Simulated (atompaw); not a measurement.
**lawrencium PAW (atompaw): all-electron and pseudo phase curves**

Lr, PAW, made with atompaw 4.2.0.5 (PBE, scalar-relativistic). Core [Rn] 5f14, reference 6d1 7s2 7p0. Waves: 7s (bound): rc 3.00 bohr; 7s channel at 0.5 Ry: rc 3.00 bohr; 7p (bound, empty): rc 3.00 bohr; 7p channel at 4.3 Ry: rc 3.00 bohr; 6d (bound): rc 3.00 bohr; 6d channel at 0.7 Ry: rc 3.00 bohr. Local part: bessel scheme, radius 2.85 bohr. Core correction: smooth core density matched at 2.35 bohr. Augmentation charge: sinc compensation charge, radius 2.95 bohr; PAW radius 3.00 bohr; waves and projectors: custom rrkj vanderbiltortho.

The phase is arctan(r·u′/u) with u = r·R(r), unwrapped; energies in Ry, scanned from -2 to 5 Ry. A pole is an energy at which the radial function vanishes at the test radius. The pseudo phase is shifted by a multiple of π to meet the all-electron one at the reference energy, and phase errors are pseudo minus all-electron; the curves can meet again beyond the range given. Levels narrower than the energy grid can be missing from the lists of poles.

For each channel, where are the poles, and over which energies does the pseudopotential scatter like the atom?

| channel | radius (bohr) | reference energy (Ry) | poles, all-electron | poles, pseudo | unbroken range about the reference energy with phases within 0.05 rad | phase error 1 Ry above the reference energy (rad) |
| --- | --- | --- | --- | --- | --- | --- |
| s | 3.02 | -0.38 | 1.40 | 1.40, 3.98 | below 3.1 | -0.000 |
| p | 3.02 | -0.08 | 3.29 | 1.92, 3.42 | -1.6 to 0.4 | -0.259 |
| d | 3.02 | -0.10 | 0.67 | 0.67 | the whole range | +0.000 |

Phases in the d channel:

```csv
E (Ry),all-electron,pseudo
-2.00,1.322,1.322
-1.76,1.302,1.302
-1.52,1.276,1.276
-1.28,1.241,1.241
-1.04,1.189,1.189
-0.80,1.105,1.105
-0.56,0.937,0.937
-0.32,0.490,0.490
-0.08,-0.601,-0.601
0.16,-1.232,-1.232
0.40,-1.452,-1.452
0.64,-1.562,-1.562
0.88,-1.633,-1.633
1.12,-1.689,-1.689
1.36,-1.741,-1.741
1.60,-1.796,-1.795
1.84,-1.862,-1.861
2.08,-1.951,-1.951
2.32,-2.090,-2.089
2.56,-2.341,-2.336
2.80,-2.836,-2.825
3.04,-3.546,-3.531
3.28,-4.028,-4.017
3.52,-4.268,-4.261
3.76,-4.400,-4.395
4.00,-4.482,-4.477
4.24,-4.537,-4.534
4.48,-4.578,-4.575
4.72,-4.610,-4.606
4.96,-4.636,-4.632
```

The atompaw run behind this needed 63 s on one thread (processor not recorded).
